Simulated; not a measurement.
Worked example: C2H3BrF2 + BF2 → C2H3F2 + BBrF2

Species: C2H3BrF2 (2-bromo-1,1-difluoroethane) `FC(F)CBr`, singlet; BF2 `F[B]F`, doublet; C2H3F2 `[CH2]C(F)F`, doublet; BBrF2 `FB(F)Br`, singlet. A radical takes Br: the energy is the difference in strength between the C–Br bond broken and the B–Br bond made.

Shapes, held fixed at every level: PBE0-D4/def2-TZVP. Flexible molecules stand in one conformer, not always the lowest. Programs: an electronic-structure code. Electronic energies: no zero-point or thermal term.

At CCSD(T)/def2-TZVPP; 1 Eh = 2625.50 kJ/mol:

```
 species   energy (Eh)
C2H3BrF2  -2850.062297
     BF2   -224.306019
  C2H3F2   -277.283406
   BBrF2  -2797.137381
```

Work out ΔE of the reaction at this level.


1. Products less reactants: (-277.283406) + (-2797.137381) − [(-2850.062297) + (-224.306019)] = -0.052471 Eh = -137.8 kJ/mol.

Other levels give -143.7 (r2SCAN-D4/def2-TZVPP) to -129.5 kJ/mol (MP2/def2-TZVPP). No measured value is set beside it here. Open shells run unrestricted. Relativity is left out for Br. Outer-core shells of Br are correlated, in sets that cover them unevenly.

Time and hardware: 23 timed runs behind this (inputs of 3 to 8 atoms) took 0.85 s to 2.7 min of wall time each (median 4.5 s), on 2 to 4 threads of various AMD EPYC and Arm Neoverse processors (where recorded), plus one NVIDIA H100 GPU for one of the runs. Some hosts and some GPUs were shared, and the program was a development build.
